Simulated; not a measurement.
Values are calculated unless marked as measured or tabulated.
Cf3+, 95 electrons, occupied as [Hg] 5f10 6p5 (not the ground configuration).

Level of theory: Dirac Kohn-Sham, PBE, spin-unpolarised, spherical densities, finite nucleus; open shells fill j = l - 1/2 first; Fermi nuclear charge, rms radius 5.84 fm (estimated from 0.836 A^(1/3) + 0.57 fm) (a radial shooting solver on a logarithmic mesh with Libxc functionals).

Energy parts (hartree):
| part | energy |
|---|---|
| total | -33073.4423 |
| kinetic | 41979.1544 |
| electron-nucleus | -86650.3190 |
| Hartree | 12136.2711 |
| exchange-correlation | -538.5488 |

Orbitals (lengths in bohr, moments of r in powers of bohr; r(90%) holds 90 % of the orbital's charge):
orbital  occ.  eigenvalue (hartree)   <1/r>       <r^4>      <r>  r(90%)  small-component weight
1s1/2       2             -4966.070   137.7   1.392e-07  0.01240  0.0231                1.48e-01
2s1/2       2             -951.2547   35.37  0.00001824  0.05117  0.0814                3.53e-02
2p1/2       2             -920.6386   35.41  0.00001018  0.04100  0.0700                3.55e-02
2p3/2       4             -727.1210   24.53  0.00002157  0.05208  0.0847                2.92e-02
3s1/2       2             -245.5893   12.77   0.0006474   0.1336   0.198                1.22e-02
3p1/2       2             -231.3088   12.70   0.0005408   0.1250   0.190                1.22e-02
3p3/2       4             -185.9853   9.809   0.0009324   0.1448   0.217                1.03e-02
3d3/2       4             -163.3778   9.713   0.0005801   0.1244   0.193                1.02e-02
3d5/2       6             -154.5347   9.171   0.0006749   0.1301   0.201                9.79e-03
4s1/2       2             -65.49728   5.481     0.01272   0.2887   0.414                4.55e-03
4p1/2       2             -58.87316   5.376     0.01271   0.2858   0.414                4.45e-03
4p3/2       4             -46.68492   4.387     0.02064   0.3239   0.467                3.73e-03
4d3/2       4             -36.17296   4.213     0.02086   0.3182   0.471                3.52e-03
4d5/2       6             -33.98506   4.022     0.02373   0.3293   0.486                3.35e-03
4f5/2       6             -20.13593   3.778     0.02275   0.3132   0.482                3.01e-03
4f7/2       8             -19.53639   3.706     0.02419   0.3185   0.489                2.94e-03
5s1/2       2             -15.64089   2.476      0.2125   0.5904   0.832                1.55e-03
5p1/2       2             -12.93714   2.366      0.2473   0.6092   0.866                1.45e-03
5p3/2       4              -9.84479   1.989      0.4072   0.6900   0.981                1.18e-03
5d3/2       4              -5.87734   1.768      0.6433   0.7587    1.10                9.71e-04
5d5/2       6              -5.41836   1.692      0.7457   0.7866    1.14                9.12e-04
6s1/2       2              -3.03346   1.034       5.095    1.299    1.85                3.76e-04
6p1/2       2              -2.23006  0.9210       7.992    1.440    2.07                3.03e-04
6p3/2       3              -1.73451  0.7651       14.91    1.682    2.42                2.21e-04
5f5/2       6              -1.15411   1.172       5.081    1.137    1.82                4.71e-04
5f7/2       4              -1.09293   1.138       5.843    1.172    1.88                4.47e-04
7s1/2       0              -0.87000  0.4187       145.3    3.033    4.27                7.35e-05
6d3/2       0              -0.86564  0.5385       60.64    2.337    3.47                1.08e-04
6d5/2       0              -0.82830  0.5146       70.76    2.434    3.60                9.92e-05

The highest occupied level is 5f7/2 at -29.740 eV. The electron density at the nucleus is 1.028e+07 e/bohr^3.

Cost: the calculation behind this took 0.29 s of wall time on one thread of Arm Neoverse N1. The host was shared with other jobs, which can slow a run.
